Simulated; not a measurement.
System: SiHBr, charge 0, singlet. The singlet is the ground state, as in other simple halosilylenes. SiHBr (SMILES [SiH]Br).
B3LYP-D3(BJ)/def2-TZVP minimum from the program:
```
Si
H 1 1.5241
Br 1 2.2668 2 94.17
```

Total energies in def2-QZVPP, 12 correlated electrons, 19 frozen orbitals. UHF or UKS for unpaired electrons; spin-orbit terms are left out. Correlated methods leave the cores frozen (noble-gas shells, and filled d and f shells in the p block). No relativity. In this closed-shell singlet, spin-orbit terms vanish to first order. The restricted determinant of HBrSi ([SiH]Br, singlet) is unstable towards broken spin symmetry. UCCSD(T) starts from the lower, broken-symmetry UHF determinant (⟨S²⟩ = 0.29), the other rows from the restricted one.

```tsv
method	program	energy (Eh)	minus CCSDT(Q) (mEh)
HF	unnamed code	-2861.99004	332.47
MP2	unnamed code	-2862.27666	45.85
CCSD	unnamed code	-2862.30629	16.22
CCSD(T)	unnamed code	-2862.32073	1.78
UCCSD(T)	unnamed code	-2862.32052	1.98
CCSDT(Q)	unnamed code	-2862.32250	0.00
```

Rough core times of the program's runs on a shared machine: CCSD(T) 20 s, UCCSD(T) 3 min, CCSDT(Q) 70 min.
